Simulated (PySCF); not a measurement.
Removal energies of Lr(3+) from EOM-IP-GCCSD

Reference: closed-shell Lr(3+), [Rn] 5f14; one electron is removed. Calculated with PySCF 2.14, two-component X2C-1e with screened spin-orbit coupling, dyall-v2z with one added diffuse shell each of s, p, d, f type (27s24p18d13f, 280 functions); frozen [Xe] 4f14 5d10; the 238 highest virtual spinors dropped; of the others 110 kept and the rest restored at second order. No Breit or QED terms. Binding energies in eV.

```json
{"level": "6p1/2", "Koopmans": "78.448"}
{"level": "6p3/2", "Koopmans": "57.603"}
{"level": "5f5/2", "Koopmans": "48.050"}
{"level": "5f7/2", "Koopmans": "45.010"}
```

How does correlation move these levels?

6p1/2: second order 76.078, EOM-CCSD 77.406; 6p3/2: second order 57.298, EOM-CCSD 57.861; 5f5/2: second order 42.338, EOM-CCSD 45.142; 5f7/2: second order 39.838, EOM-CCSD 42.394.

For comparison, the ionisation energy of Lr(3+) is 43.6 ± 0.4 eV (semi-empirical (NIST evaluation); NIST Atomic Spectra Database, ionization energies).

Only part of the computed levels is shown.

Where second order misses EOM-CCSD by more than 1 eV, it overshoots the relaxation and correlation of that hole or particle, which higher orders damp.

The PySCF run behind this lasted 42 s of wall time on 8 threads of Intel Xeon Platinum 8488C. The host was shared with other jobs. Work shared with other runs, such as the integrals, isn't counted.
